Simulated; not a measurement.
Compare A (`C/C([SiH3])=N\[SiH3]`) with its isomer B (`C=N[SiH](C)[SiH3]`).

Computed with an electronic-structure code on PBE0-D4/def2-TZVP structures; ΔE is electronic, products minus reactants. CBS: MP2 limit from def2 TZ/QZ plus the TZ coupled-cluster correction, frozen cores. Functionals use def2-TZVPP. B3LYP here is the variant with VWN-RPA as its local correlation; programs differ in this. Each species was taken in one conformer, which may not be the lowest.

Problem. Which is lower in electronic energy at CCSD(T)/CBS, and by how much? (Best estimate.)

Solution. The calculation gave: B, by 9.7 kcal/mol.

Problem. Give E(B) − E(A) in kcal/mol with MP2/def2-TZVPP, CCSD(T)/def2-TZVPP, CCSD/def2-TZVPP, B3LYP, PBE-D4, PBE0-D4, HF/def2-TZVPP. (Best estimate.)

Solution. Computed: MP2/def2-TZVPP -8.7, CCSD(T)/def2-TZVPP -9.6, CCSD/def2-TZVPP -9.7, B3LYP -8.9, PBE-D4 -10.7, PBE0-D4 -10.9, HF/def2-TZVPP -7.9. None reverses the order clearly.

Largest T1 diagnostic: 0.013.

In def2-TZVPP, CCSD(T) changes the Hartree–Fock value by −1.7 kcal/mol (the triples alone add +0.1 kcal/mol) and MP2 changes it by −0.8 kcal/mol.

Wall-clock times of runs on species here (14 atoms): PBE-D4/def2-TZVPP single point (2 runs), 1.9 to 5.5 s each; CCSD(T)/def2-TZVPP single point (2 runs), 2.8 to 22 min each. They ran on 4 threads of Arm Neoverse N1 or Intel Xeon 6975P-C. The hosts were shared, so the times are rough. The program was a development build.
